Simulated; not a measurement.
All-electron atom: Tb36+ in [Ar] 3d10 4s1. All-electron calculation, scalar-relativistic Kohn-Sham, BLYP, spin-polarised, spherical densities, finite nucleus; open shells are filled with parallel spins first (spin-orbit coupling, left out, can overturn this in heavy ions); Fermi nuclear charge, rms radius 5.06 fm. Program: a radial shooting solver on a logarithmic mesh with Libxc functionals.

Local quantities along the radius. ELF = 1/(1 + alpha^2) is the electron localisation function; alpha = (tau - tau_W)/tau_unif compares the Pauli kinetic energy density with that of the uniform gas (summed over spins). tau is taken from the large components.

```
   r/bohr * ELF (the largest magnitude, 0.999, reaches the edge; | marks zero)
 0.001585 |                                                      *
 0.002015 |                                                      *
 0.002562 |                                                      *
 0.003256 |                                                      *
  0.00414 |                                                      *
 0.005263 |                                                      *
  0.00669 |                                                      *
 0.008505 |                                                      *
  0.01081 |                                                     *
  0.01374 |                                                   *
  0.01747 |                                            *
  0.02221 |                              *
  0.02824 |                  *
  0.03561 |                  *
  0.04527 |                            *
  0.05755 |                                       *
  0.07316 |                                        *
    0.093 |                             *
   0.1182 |                 *
   0.1503 |                        *
   0.1911 |                                       *
   0.2429 |                                          *
   0.3088 |                                  *
   0.3925 |             *
    0.499 |             *
   0.6344 |                                      *
   0.8064 |                                                  *
    1.025 |                                                   *
    1.303 |                                               *
```

On this mesh the ELF has minima near r = 0.032, 0.12, 0.44 bohr, which separate the shells, and maxima near 0.065 (0.75), 0.24 (0.78), 1.0 (0.95).

Time and hardware: the run behind this needed 0.14 s (wall time) on one thread of Arm Neoverse V2. The host was shared with other jobs, which can slow a run.
